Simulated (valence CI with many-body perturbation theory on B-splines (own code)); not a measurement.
# Level structure of Pa⁵¹⁺

Computed by configuration interaction combined with many-body perturbation theory (CI+MBPT): four valence electrons over a frozen Dirac-Fock core [Kr], a basis of 7 s, 7 p, 8 d, 6 f, 4 g, 1 h functions for each j, with the one-electron correlation potential Σ1, the two-electron term Σ2, the three-electron term Σ3, Breit, model QED; selected CI, second order for the rest, scaled by the run's own slope (own B-spline code, finite nucleus).

The last digits are not significant, and no measured levels were compared; by estimate large intervals hold to a few tenths of a per cent, small ones and those within an open d or f shell to about a per cent. The list stops below the first excitations out of the core. Only levels of the ground parity were solved; by the run's estimate the other parity begins above the list, which can be wrong where configurations are misplaced.

Levels 1 to 30 of 30, with energies above the lowest level, (4d3/2^4) J=0. "Leading %" is the weight of the configuration and term that name the level; weights of strongly mixed levels are sums over their largest components and can fall short. In the jj column 3d3/2^4 stands for four electrons in 3d with j = 3/2. Lifetimes count E1, E2, E3, M1 and M2 decay at the calculated energies, and are blank where another channel may lead or the interval is too uncertain; long ones can be off by a factor of two.

| No. | Configuration | Term | J | E (cm⁻¹) | Leading % | Lifetime | g | Leading jj |
| --- | --- | --- | --- | --- | --- | --- | --- | --- |
| 1 | 4d4 | 3P | 0 | 0 | 61 |  |  | 4d3/2^4 (99 %) |
| 2 | 4d4 | 5D | 1 | 403590 | 54 | 645 ns | 1.494 | 4d3/2^3 4d5/2 (99 %) |
| 3 | 4d4 | 3F | 4 | 457530 | 27 |  | 1.055 | 4d3/2^3 4d5/2 (99 %) |
| 4 | 4d4 | 5D | 2 | 470490 | 26 | 190 μs | 1.180 | 4d3/2^3 4d5/2 (98 %) |
| 5 | 4d4 | 3F | 3 | 483110 | 31 |  | 1.099 | 4d3/2^3 4d5/2 (98 %) |
| 6 | 4d4 | 5D | 2 | 843590 | 59 | 386 ns | 1.328 | 4d3/2^2 4d5/2^2 (98 %) |
| 7 | 4d4 | 5D | 0 | 844720 | 67 | 288 ns |  | 4d3/2^2 4d5/2^2 (99 %) |
| 8 | 4d4 | 3H | 4 | 860050 | 40 | 639 ns | 1.137 | 4d3/2^2 4d5/2^2 (99 %) |
| 9 | 4d4 | 5D | 3 | 865540 | 48 | 646 ns | 1.192 | 4d3/2^2 4d5/2^2 (98 %) |
| 10 | 4d4 | 3H | 5 | 884000 | 66 | 1.32 μs | 1.083 | 4d3/2^2 4d5/2^2 (100 %) |
| 11 | 4d4 | 1I | 6 | 899480 | 56 |  | 1.067 | 4d3/2^2 4d5/2^2 (100 %) |
| 12 | 4d4 | 3D | 1 | 903640 | 45 | 704 ns | 1.039 | 4d3/2^2 4d5/2^2 (98 %) |
| 13 | 4d4 | 3F | 3 | 915100 | 45 | 1.02 μs | 1.049 | 4d3/2^2 4d5/2^2 (99 %) |
| 14 | 4d4 | 3G | 4 | 921460 | 51 | 3.26 μs | 1.033 | 4d3/2^2 4d5/2^2 (99 %) |
| 15 | 4d4 | 3F | 2 | 927090 | 34 | 2.14 μs | 1.068 | 4d3/2^2 4d5/2^2 (99 %) |
| 16 | 4d4 | 3F | 2 | 979710 | 54 | 603 ns | 0.965 | 4d3/2^2 4d5/2^2 (99 %) |
| 17 | 4d4 | 3F | 4 | 1000300 | 64 | 2.22 μs | 1.173 | 4d3/2^2 4d5/2^2 (99 %) |
| 18 | 4d4 | 1D | 2 | 1054200 | 50 | 11.1 μs | 1.090 | 4d3/2^2 4d5/2^2 (98 %) |
| 19 | 4d4 | 1S | 0 | 1126000 | 54 | 2.37 μs |  | 4d3/2^2 4d5/2^2 (95 %) |
| 20 | 4d4 | 5D | 4 | 1301400 | 42 | 321 ns | 1.180 | 4d3/2 4d5/2^3 (98 %) |
| 21 | 4d4 | 3F | 3 | 1305300 | 40 | 289 ns | 1.226 | 4d3/2 4d5/2^3 (99 %) |
| 22 | 4d4 | 3D | 1 | 1326400 | 44 | 238 ns | 1.053 | 4d3/2 4d5/2^3 (99 %) |
| 23 | 4d4 | 3G | 5 | 1335600 | 66 | 575 ns | 1.136 | 4d3/2 4d5/2^3 (100 %) |
| 24 | 4d4 | 3H | 6 | 1339900 | 56 | 696 ns | 1.085 | 4d3/2 4d5/2^3 (100 %) |
| 25 | 4d4 | 3F | 2 | 1367000 | 45 | 376 ns | 1.056 | 4d3/2 4d5/2^3 (98 %) |
| 26 | 4d4 | 3D | 3 | 1375700 | 37 | 497 ns | 1.085 | 4d3/2 4d5/2^3 (99 %) |
| 27 | 4d4 | 1S | 0 | 1404000 | 67 | 637 ns |  | 4d3/2 4d5/2^3 (94 %) |
| 28 | 4d4 | 3P | 1 | 1434900 | 86 | 419 ns | 1.387 | 4d3/2 4d5/2^3 (99 %) |
| 29 | 4d4 | 3F | 3 | 1436900 | 62 | 578 ns | 1.056 | 4d3/2 4d5/2^3 (100 %) |
| 30 | 4d4 | 1G | 4 | 1440700 | 61 | 554 ns | 1.052 | 4d3/2 4d5/2^3 (99 %) |

The ionisation energy to 4d3 2D_3/2 of the next ion comes out as 2969.4 eV (NIST: 2968 ± 4 eV (theoretical)). All 30 levels together are meant to be complete up to 1451300 cm⁻¹.

The calculation behind this took 84 s of wall time on one thread of Arm Neoverse N1. The host was shared with other jobs, which can slow a run.
